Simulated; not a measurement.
Sc X, configuration [Ne] 3s1 3p(1/2: 1, 3/2: 0) (not the ground configuration).

Method: Dirac Kohn-Sham, PBE, spin-unpolarised, spherical densities, finite nucleus; Fermi nuclear charge, rms radius 3.5459 fm; computed with a radial shooting solver on a logarithmic mesh with Libxc functionals.

Energy parts (eV):
part                      energy
total                 -19971.847
kinetic                20160.381
electron-nucleus      -44987.174
Hartree                 5762.053
exchange-correlation    -907.106

Orbitals (lengths in bohr, moments of r in powers of bohr; r(max) is where P^2 peaks):
orbital,occ.,eigenvalue (eV),<1/r>,<r>,r(max),<r^2>
1s1/2,2,-4605.363,20.78,0.07301,0.04779,0.007168
2s1/2,2,-670.5510,4.346,0.3402,0.2823,0.1367
2p1/2,2,-589.2379,4.277,0.3020,0.2293,0.1124
2p3/2,4,-584.4820,4.228,0.3045,0.2314,0.1141
3s1/2,1,-214.7600,1.542,0.9267,0.8524,0.9760
3p1/2,1,-191.6858,1.473,0.9364,0.8532,1.009
3p3/2,0,-190.8467,1.463,0.9406,0.8574,1.018

The highest occupied level is 3p1/2 at -191.69 eV. The density falls to 0.001 e/bohr^3 at r = 2.00 bohr.

Cost: the run behind this took 0.08 s (wall time) on one thread (processor not recorded).
